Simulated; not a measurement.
Calculated with an electronic-structure code (gas phase, PBE0-D4/def2-TZVP geometries, no zero-point term in ΔE). CBS: MP2 limit from def2 TZ/QZ plus the TZ coupled-cluster correction, frozen cores. For Se outer-core shells are correlated without core-valence functions, which leaves a few kJ/mol of doubt a bond. Scalar relativity is left out up to krypton. Each species was taken in one conformer, which may not be the lowest.

Consider the substitution at a C–Se bond: `B[Se]C=O` + ethanol → `CCOC=O` + `B[SeH]`.

```csv
species,MP2/def2-QZVPP energy (Eh)
`B[Se]C=O`,-2540.20540
`CCO`,-154.79876
`CCOC=O`,-267.99166
`B[SeH]`,-2427.03146
```

Question: Work out ΔE.

Answer: ΔE = (-267.99166) + (-2427.03146) − (-2540.20540) − (-154.79876) = -0.01896 Eh = -0.52 eV. CCSD(T)/CBS gives -0.54 eV.

Largest T1 diagnostic among the species: 0.016.

From PBE to PBE0 (25 % exact exchange), in def2-TZVPP and without D4, ΔE moves by −0.07 eV. In def2-TZVPP, CCSD(T) changes the Hartree–Fock value by +0.19 eV (the triples alone add +0.03 eV) and MP2 changes it by +0.22 eV.

Wall-clock times of runs on species here (5 to 11 atoms): PBE0-D4/def2-TZVPP single point (4 runs), 1.2 to 4.1 s each on 2 to 4 threads; CCSD(T)/def2-QZVPP single point, 3.2 min on 2 threads. They ran on Arm Neoverse V1 or Arm Neoverse V2 (where recorded). Some hosts were shared, so the times are rough. The program was a development build.
